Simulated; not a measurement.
A made-up structure of C2H4FSi (charge +1), singlet:

```
8
angstrom
C -0.2930 1.4242 -0.3229
Si -0.4036 -0.3222 -0.4848
C 0.5893 -1.1878 0.6784
F -1.2891 -1.0284 -1.5468
H -0.8152 2.1602 -0.9293
H 0.3559 1.8242 0.4533
H 0.6798 -2.2675 0.7687
H 0.4365 -1.4596 -0.3546
```

It is relaxed with PBE-D4/def2-SVP and then PBE0-D4/def2-TZVP. Atoms count as bonded within 1.22 times the sum of their covalent radii (H–H: 0.88 Å). The end point is not checked to be a true minimum.

Question: Does its bonding change? (A judgement: the text doesn't fix the answer.)

Answer: The calculation gives: Yes. Formed: none; broken: Si2–H8.

Where it ends: The first stage lowers the energy by 3.80 eV in 18 steps. It ends as C₂H₄FSi ([CH2][Si]([CH2])[F]), total charge +1:
```xyz
8
angstrom
C -0.2967 1.3673 -0.1878
Si -0.5622 -0.2871 -0.7173
C 0.4457 -1.4512 0.1294
F -1.5541 -0.6757 -1.8467
H -0.7694 2.2568 -0.5969
H 0.4089 1.5360 0.6229
H 1.0984 -1.0821 0.9178
H 0.4900 -2.5210 -0.0595
```

Labels in which every atom is bracketed show which atoms are joined, not bond orders.

For scale, one of the runs: PBE0-D4/def2-TZVP relaxation, 154 basis functions, launched by `dft run in.yaml --threads 2 --pin off --events-out ev --progress --plain --max-ram 4352MiB`. Hardware: 2 CPU threads of an Arm Neoverse V1, shared host. Wall time about 24 s.
